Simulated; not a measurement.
The oganesson ion Og23+, 95 electrons, occupied as [Hg] 5f14 6p(1/2: 1, 3/2: 0) (not the ground configuration).

Method: Dirac Kohn-Sham, BLYP, spin-unpolarised, spherical densities, finite nucleus; Fermi nuclear charge, rms radius 6.14 fm (estimated from 0.836 A^(1/3) + 0.57 fm); computed with a radial shooting solver on a logarithmic mesh with Libxc functionals.

Energy parts (hartree):
total: -54661.3674
kinetic: 83622.3908
electron-nucleus: -154795.4413
Hartree: 17280.0308
exchange-correlation: -768.3478

Orbitals (lengths in bohr, moments of r in powers of bohr):
| orbital | occ. | eigenvalue (hartree) | <r> |
|---|---|---|---|
| 1s1/2 | 2 | -8160.888 | 0.008826 |
| 2s1/2 | 2 | -1718.817 | 0.03612 |
| 2p1/2 | 2 | -1686.515 | 0.02737 |
| 2p3/2 | 4 | -1143.346 | 0.04194 |
| 3s1/2 | 2 | -479.7085 | 0.09675 |
| 3p1/2 | 2 | -461.6432 | 0.08864 |
| 3p3/2 | 4 | -329.0158 | 0.1146 |
| 3d3/2 | 4 | -298.4627 | 0.09736 |
| 3d5/2 | 6 | -277.4997 | 0.1042 |
| 4s1/2 | 2 | -153.5965 | 0.2077 |
| 4p1/2 | 2 | -144.2141 | 0.2023 |
| 4p3/2 | 4 | -105.6914 | 0.2489 |
| 4d3/2 | 4 | -90.63174 | 0.2396 |
| 4d5/2 | 6 | -84.80999 | 0.2514 |
| 4f5/2 | 6 | -65.13749 | 0.2301 |
| 4f7/2 | 8 | -63.39249 | 0.2356 |
| 5s1/2 | 2 | -54.86829 | 0.4061 |
| 5p1/2 | 2 | -50.45991 | 0.4093 |
| 5p3/2 | 4 | -38.84548 | 0.4955 |
| 5d3/2 | 4 | -32.26592 | 0.5148 |
| 5d5/2 | 6 | -30.66435 | 0.5376 |
| 5f5/2 | 6 | -22.67581 | 0.5800 |
| 5f7/2 | 8 | -22.28163 | 0.5912 |
| 6s1/2 | 2 | -24.33502 | 0.7644 |
| 6p1/2 | 1 | -22.46999 | 0.7893 |
| 6p3/2 | 0 | -18.95883 | 0.9291 |

The highest occupied level is 5f7/2 at -606.31 eV. The density falls to 0.001 e/bohr^3 at r = 1.67 bohr. The electron density at the nucleus is 6.104e+07 e/bohr^3.

The calculation behind this took 0.14 s (wall time) on one thread (processor not recorded).
